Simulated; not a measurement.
Reactions of C$_{10}$H$_{19}$N, SMILES `CCCCCCCCCC#N`.

Computed with an electronic-structure code on PBE0-D4/def2-TZVP structures; ΔE is electronic, products minus reactants. CCSD(T)/CBS is the MP2 limit (def2-TZVPP, def2-QZVPP) plus CCSD(T) − MP2 in def2-TZVPP, frozen cores. This one scheme is used for every species. DFT in def2-TZVPP. B3LYP here is the variant with VWN-RPA as its local correlation; programs differ in this. def2 core potentials past Kr. For Hf, Se outer-core shells are correlated without core-valence functions, which leaves a few kJ/mol of doubt a bond. Scalar relativity is left out up to krypton. Each species was taken in one conformer, which may not be the lowest. Close contacts that the SMILES don't draw, and that count in the energies: H···Hf 2.67 Å in `CC[Se][Hf]([Cl])([Cl])[Cl]`.

```tsv
reaction	CCSD(T)/CBS(def2) (kcal/mol)
`CCCCCCCCCC#N` + `C#N` → `N#CCCCCC#N` + `CCCCC`	?
`CCCCCCCCCC#N` + `[Cl][Hf]([Cl])([Cl])[SeH]` → `CC[Se][Hf]([Cl])([Cl])[Cl]` + `CCCCCCCC#N`	-5.0
`CCCCCCCCCC#N` + CH₃OH → `COCCC#N` + `CCCCCCC`	5.4
`CCCCCCCCCC#N` + `OCO` → `N#COCO` + `CCCCCCCCC`	19.2
`CCCCCCCCCC#N` + H₂O → `CCCCCCCCO` + acetonitrile	?
`CCCCCCCCCC#N` + NH₃ → `CCN` + `CCCCCCCC#N`	4.5
`CCCCCCCCCC#N` + `O=CO` → `N#COC=O` + `CCCCCCCCC`	27.7
`CCCCCCCCCC#N` + HCl → `CCCCCCCCCl` + acetonitrile	-0.4
`CCCCCCCCCC#N` + CH₄ → `CCCCC#N` + `CCCCCC`	?
`CCCCCCCCCC#N` + H₂ → `CCC#N` + `CCCCCCC`	-17.8
```

**Question.** Fill in the missing values. (An estimate is asked.)

**Answer.** The calculation gave: `CCCCCCCCCC#N` + `C#N` → `N#CCCCCC#N` + `CCCCC`: -12.0 kcal/mol; `CCCCCCCCCC#N` + H₂O → `CCCCCCCCO` + acetonitrile: +8.2 kcal/mol; `CCCCCCCCCC#N` + CH₄ → `CCCCC#N` + `CCCCCC`: -1.6 kcal/mol.

Largest T1 diagnostic: 0.017, for `N#COC=O`.

Wall times of runs on species here (2 to 30 atoms): PBE0-D4/def2-TZVPP single point (27 runs), 0.05 to 19 s each on 2 to 5 threads, plus one NVIDIA H100 GPU for 11 of the runs; PBE0-D4/def2-TZVP vibrational analysis (17 runs), 0.15 s to 3.7 min each on 2 to 4 threads, plus one NVIDIA H100 GPU for 3 of the runs. They ran on various AMD EPYC, Arm Neoverse and Intel Xeon processors (where recorded). Some hosts and some GPUs were shared, so the times are rough. The program was a development build.
